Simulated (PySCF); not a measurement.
## Shifts of the heteroatoms

Geometry:
```
atom   x (Å)   y (Å)   z (Å)
  S1   0.943   0.589  -1.399
 Si2  -0.310  -0.232   0.085
 Br3  -1.419   1.315   1.194
 Br4  -1.722  -1.531  -0.985
 Br5   0.832  -1.409   1.559
  H6   1.698   1.246  -0.499
```

Calculated, not measured (PySCF 2.14.0 with density-fitted response routines): geometry: PBE0-D3(BJ)/def2-TZVP, B97-2/pcSseg-2 with gauge-including orbitals. Non-relativistic, one averaged value for each set of equivalent atoms, one computed conformer, in vacuum.

Q: What are the ²⁹Si shifts?

A: 
```tsv
atoms	environment	σ (ppm)	δ (ppm)
Si2	silicon bonded to 3 Br, S	297.2	37.2
```

Shieldings were converted by a linear fit to measured shifts: ²⁹Si (scatter 6.0 ppm rms, 28.9 ppm with the 5 outliers that the fit left out vs TMS, solution or neat liquid). Occasional misses reach two or three times the rms, and more in compound classes unlike the fitted ones.

On a 300 MHz spectrometer ²⁹Si resonates near 59.6 MHz, so 1 ppm is 59.6 Hz.

Relativistic effects, spin–orbit coupling among them, are left out; they matter for Br and for the light atoms bonded to it.

Cost: the B97-2/pcSseg-2 NMR shielding run behind this (6 atoms in its input) took 98 s on one thread of Arm Neoverse N1, with a peak memory of 1.3 GiB. The host was shared with other jobs, which can slow a run.
